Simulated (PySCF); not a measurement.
## Fm⁺ (fermium, charge +1) across methods

[Rn] 5f13, 2F determinant (an excited configuration). All numbers are calculated (PySCF 2.14, scalar relativity by spin-free X2C-1e, in cc-pVDZ-X2C).

| method | E (hartree) | mean ε 6p β (eV) | mean ε 5f α (eV) | mean ε 5f β (eV) | Σ⟨r²⟩ (bohr²) | ⟨S²⟩ |
| --- | --- | --- | --- | --- | --- | --- |
| UHF | -34717.81371 | -33.303 | -13.050 | -12.061 | 57.50 | 0.753 |
| PBE0 | -34728.02 | -29.354 | -8.356 | -7.682 | 58.31 | 0.752 |
| r2SCAN | -34727.72 | -28.316 | -6.463 | -5.816 | 58.50 | 0.755 |
| LDA | -34709.17 | -28.081 | -6.829 | -6.234 | 58.92 | 0.751 |

Task: Estimate the same row for PBE.

Result: E (hartree) = -34729.29; mean ε 6p β (eV) = -27.708; mean ε 5f α (eV) = -6.556; mean ε 5f β (eV) = -5.967; Σ⟨r²⟩ (bohr²) = 58.88; ⟨S²⟩ = 0.752.

Spin-orbit coupling, absent here, splits the open shell strongly.
